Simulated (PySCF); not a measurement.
AlCl2FH2O, neutral, multiplicity 1. Atoms are numbered in the order given.

```xyz
7

Al     0.2571    -0.0860    -0.0809
F      1.7296    -0.8687    -0.2431
Cl    -0.1477     0.7975     1.8064
Cl    -0.5505     0.8054    -1.8033
O     -0.7270    -1.7563     0.2350
H     -1.1144    -1.7580     1.1278
H     -0.1085    -2.5056     0.1790
```

Geometry: B3LYP-D3(BJ)/def2-SVP. The structure was generated by enumeration; whether it is a known compound was not checked.

Computed with PBE/def2-TZVP in PySCF.

ESP charges are fitted to the potential on shells at 1.4 to 2.0 van der Waals radii. Atomic charges (e):

```json
[
 {"atom": "Al1", "ESP fit": "0.61", "Löwdin": "-1.03", "Mulliken": "0.52", "meta-Löwdin": "0.99"},
 {"atom": "F2", "ESP fit": "-0.36", "Löwdin": "-0.02", "Mulliken": "-0.32", "meta-Löwdin": "-0.54"},
 {"atom": "Cl3", "ESP fit": "-0.28", "Löwdin": "0.26", "Mulliken": "-0.27", "meta-Löwdin": "-0.36"},
 {"atom": "Cl4", "ESP fit": "-0.23", "Löwdin": "0.30", "Mulliken": "-0.25", "meta-Löwdin": "-0.33"},
 {"atom": "O5", "ESP fit": "-0.57", "Löwdin": "0.07", "Mulliken": "-0.42", "meta-Löwdin": "-0.54"},
 {"atom": "H6", "ESP fit": "0.39", "Löwdin": "0.21", "Mulliken": "0.37", "meta-Löwdin": "0.39"},
 {"atom": "H7", "ESP fit": "0.44", "Löwdin": "0.22", "Mulliken": "0.37", "meta-Löwdin": "0.39"}
]
```
